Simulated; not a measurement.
Reactions of CH5FOSeSi (`FCO[SiH2][SeH]`).

Isolated molecules relaxed with PBE0-D4/def2-TZVP; ΔE leaves out vibrations. CCSD(T)/CBS is the MP2 limit (def2-TZVPP, def2-QZVPP) plus CCSD(T) − MP2 in def2-TZVPP, frozen cores. This one scheme is used for every species, atoms too. DFT in def2-TZVPP. No spin–orbit coupling; open shells (•) take unrestricted orbitals. Spin–orbit coupling would lower the free atoms: a little for C, F, O, Si; clearly for Se. Elements past krypton have def2 core potentials. Bonds to Br, Se, Sn are less sure, by a few kJ/mol each and by 10 to 20 or more in all where they break to atoms, as the def2 sets lack core-valence functions. Scalar relativity is left out up to krypton. Each species was taken in one conformer, which may not be the lowest. Close contacts that the SMILES don't draw, and that count in the energies: Se···Al 2.74 Å in `[OH][Al]([F])[CH2][SeH]`.

```
                                                                         reaction  HF/CBS(def2) (eV)  r2SCAN-D4 (eV)  CCSD(T)/CBS(def2) (eV)
                      `FCO[SiH2][SeH]` + `NBC(F)F` → `NB[SiH2][SeH]` + `FCOC(F)F`               1.35            1.24                    1.33
                                              `FCO[SiH2][SeH]` → `F[SiH2]OC[SeH]`              -0.90           -0.87                   -0.96
                              `FCO[SiH2][SeH]` + `NBO` → `NBOCF` + `O[SiH2][SeH]`              -0.01            0.02                    0.02
                            `FCO[SiH2][SeH]` + `BBCl` → `ClBB[SeH]` + `FCO[SiH3]`              -0.13           -0.24                   -0.24
                                    `FCO[SiH2][SeH]` + H₂ → `[SiH3][SeH]` + `OCF`               0.63            0.80                    0.79
`FCO[SiH2][SeH]` + `[CH3][Al]([OH])[F]` → `FCO[SiH3]` + `[OH][Al]([F])[CH2][SeH]`               1.24            1.23                    1.22
                               `FCO[SiH2][SeH]` → C• + F• + 5 H• + O• + Se• + Si•              25.49           35.95                   36.00
                                      `FCO[SiH2][SeH]` → `[CH]F` + `O[SiH2][SeH]`               3.29            3.91                    3.65
                              `FCO[SiH2][SeH]` + `CBr` → `[SeH][SiH2]Br` + `COCF`               0.28            0.22                    0.26
           `FCO[SiH2][SeH]` + `C[O][SnH2][OH]` → `C[O][SnH2][SeH]` + `O[SiH2]OCF`              -1.17           -1.04                   -1.04
```

Largest T1 diagnostic: 0.018, for `[CH]F`.

Wall times of runs on species here (2 to 10 atoms): PBE0-D4/def2-TZVPP single point (23 runs), 0.05 to 8 s each on 2 to 4 threads; CCSD(T)/def2-QZVPP single point (3 runs), 0.15 to 8.5 s each on 2 threads, plus one NVIDIA H100 GPU for one of the runs; PBE0-D4/def2-TZVP relaxation (23 runs), 0.15 s to 2.8 min each on 2 to 4 threads, plus one NVIDIA H100 GPU for one of the runs; PBE0-D4/def2-TZVP vibrational analysis (18 runs), 0.15 s to 7.6 min each on 2 to 4 threads. They ran on various AMD EPYC, Arm Neoverse and Intel Xeon processors (where recorded). Some hosts and some GPUs were shared, and the program was a development build.
